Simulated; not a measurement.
trans-Cu(tfac)2 (C₁₀H₈CuF₆O₄). Charge 0, multiplicity 2. Geometry PBE-D4/def2-SVP, basis def2-TZVP.

```tsv
run	HOMO (eV)	LUMO (eV)
A	-6.85	-3.50
B	-7.24	-3.12
C	-5.50	-4.53
D	-6.01	-4.39
```

HSE06 is defined as in plane-wave codes, on full-range PBE exchange. Single mean-field runs in def2-TZVP are fitted with def2-universal-jkfit.

HOMO and LUMO are taken over both spins.

Problem. The runs used HSE06, PBE, PBE0, r2SCAN. Estimate which is which.

Solution. A HSE06 (range-separated); B PBE0 (25 % exact exchange); C PBE (0 % exact exchange); D r2SCAN (0 % exact exchange). Exact exchange lowers occupied and raises empty levels; among semilocal functionals meta-GGAs tend to open the gap a little, and such runs are hard to tell apart. The gap grows from 0.97 eV (PBE) to 4.13 eV (PBE0).

Run times: 4 timed runs behind this (inputs of 29 atoms) took 12 to 20 s of wall time each, on one NVIDIA H100 GPU, with 2 threads of AMD EPYC 7R13. The hosts and some GPUs were shared with other jobs. The program was a development build.
